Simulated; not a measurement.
Series CpRu(CO)2X: PBE-D4/def2-TZVP single points on relaxed structures, gas phase. Core potentials for Ru, no spin–orbit coupling. A negative affinity means that the extra electron isn't bound at that geometry and level; within about 0.2 eV of zero the sign isn't settled. Binding counts from free atoms in the multiplicity of their measured ground term, without zero-point energy. Singlets are spin-restricted. Sets without diffuse functions give affinities that are too small. Names give formal oxidation states. A dash marks a value that wasn't run or was left out as unsound. The structures are stationary points that may keep the symmetry of their start. Remarks come from the PBE and PBE0 runs and from stability tests at other levels; not every state was tested. A HOMO above zero means that the electron is unbound at that level and held by the basis, or that self-interaction error raises the level; the energy of removing that electron tells which. HOMO above LUMO (over both spins in singlets and doublets, within one spin in higher multiplets; at PBE or PBE0), or a gap under 0.15 eV within one spin, warns that the state may not be the lowest or that an electron is smeared out.

```json
{"species": "RuCp(CO)2(CN) (C8H5NO2Ru)", "atoms": "17", "state": "singlet", "geometry": "r2SCAN-D4/def2-SVP", "HOMO (eV)": "-6.17", "LUMO (eV)": "-2.47", "gap (eV)": "3.70", "vertical IE (eV)": "8.76", "vertical EA (eV)": "0.12", "binding per atom (eV)": "5.60", "lowest of the spins relaxed": "singlet, of singlet/triplet", "point group (within 0.1 Å)": "–", "remarks": "HOMO above zero (-1 doublet), gap within one spin near zero at PBE or PBE0 (-1 doublet)"}
{"species": "RuCp(CO)2(PH2) (C7H7O2PRu)", "atoms": "18", "state": "singlet", "geometry": "PBE-D4/def2-SVP", "HOMO (eV)": "-5.35", "LUMO (eV)": "-2.01", "gap (eV)": "3.34", "vertical IE (eV)": "7.87", "vertical EA (eV)": "–", "binding per atom (eV)": "5.08", "lowest of the spins relaxed": "singlet, of singlet/triplet", "point group (within 0.1 Å)": "–", "remarks": "–"}
{"species": "RuCp(CO)2(vinyl) (C9H8O2Ru)", "atoms": "20", "state": "singlet", "geometry": "PBE0-D4/def2-SVP", "HOMO (eV)": "-5.45", "LUMO (eV)": "-1.79", "gap (eV)": "3.66", "vertical IE (eV)": "7.93", "vertical EA (eV)": "-0.49", "binding per atom (eV)": "5.25", "lowest of the spins relaxed": "singlet, of singlet/triplet", "point group (within 0.1 Å)": "–", "remarks": "HOMO above zero (-1 doublet)"}
{"species": "RuCp(CO)2Et (C9H10O2Ru)", "atoms": "22", "state": "singlet", "geometry": "PBE-D4/def2-SVP", "HOMO (eV)": "-5.58", "LUMO (eV)": "-1.81", "gap (eV)": "3.76", "vertical IE (eV)": "7.99", "vertical EA (eV)": "-0.46", "binding per atom (eV)": "5.05", "lowest of the spins relaxed": "singlet, of singlet/triplet", "point group (within 0.1 Å)": "–", "remarks": "HOMO above zero (-1 doublet)"}
{"species": "RuCp(CO)2(eta1-allyl) (C10H10O2Ru)", "atoms": "23", "state": "singlet", "geometry": "PBE-D4/def2-SVP", "HOMO (eV)": "-5.29", "LUMO (eV)": "-1.85", "gap (eV)": "3.44", "vertical IE (eV)": "7.61", "vertical EA (eV)": "-0.33", "binding per atom (eV)": "5.13", "lowest of the spins relaxed": "–", "point group (within 0.1 Å)": "–", "remarks": "no other spin run, restricted SCF unstable in HF, HOMO above zero (-1 doublet), gap within one spin near zero at PBE or PBE0 (-1 doublet)"}
```

The gap (eV) runs from 3.34 (RuCp(CO)2(PH2)) to 3.76 (RuCp(CO)2Et). The vertical IE (eV) runs from 7.61 (RuCp(CO)2(eta1-allyl)) to 8.76 (RuCp(CO)2(CN)). The vertical EA (eV) runs from -0.49 (RuCp(CO)2(vinyl)) to 0.12 (RuCp(CO)2(CN)).

Wall time of the runs, where recorded: PBE-D4/def2-TZVP single point (18 runs, 17 to 23 atoms), 2.8 to 32 s each on 2 to 4 threads, plus one NVIDIA H100 GPU for 7 of the runs; PBE0-D4/def2-TZVP single point (5 runs, 17 to 23 atoms), 3.4 to 33 s each on 2 to 4 threads, plus one NVIDIA H100 GPU for 2 of the runs; PBE-D4/def2-SVP relaxation (3 runs, 18 to 23 atoms), 20 to 21 s each on 2 to 4 threads, plus one NVIDIA H100 GPU for 2 of the runs; r2SCAN-D4/def2-SVP relaxation (17 atoms), 27 s on 4 threads; PBE0-D4/def2-SVP relaxation (20 atoms), 90 s on 4 threads. They ran on 2 to 4 threads of various AMD EPYC, Arm Neoverse and Intel Xeon processors, plus one NVIDIA H100 GPU for 11 of the runs. Launch command of the longest: `dft run in.yaml --threads 4 --pin off --events-out ev --progress --plain --max-ram 6963MiB`. Each time covers all that its run computed. The hosts and some GPUs were shared, and the program was a development build.
